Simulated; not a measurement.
Input:

Input:
```yaml
crystal:
  periodic: [false, false, false]
  atoms:
    - {symbol: Se, position_ang: [-0.25163197, 0.14091670, -0.01398978]}
    - {symbol: F, position_ang: [-1.02435642, -1.47659625, 0.26426402]}
    - {symbol: F, position_ang: [0.72848531, 1.57343437, -0.54137923]}
    - {symbol: F, position_ang: [1.24648076, -0.62919008, 0.32996550]}
basis:
  gaussian:
    orbitals: STO-3G
magnetization: {spin_polarized: true, initial_magnetization: 1}
correlation: {method: fci, electrons: outside_noble_gas}
```

### Question
What final total energy does it print?

### Answer
-2667.56805 Eh (FCI/STO-3G). The basis has 33 functions.

It need not be the lowest isomer of its formula.

The unrestricted Hartree–Fock determinant is spin-contaminated (<S^2> is 0.91), but the FCI state, with 17 core orbitals frozen, is a pure doublet (<S^2> is 0.75).
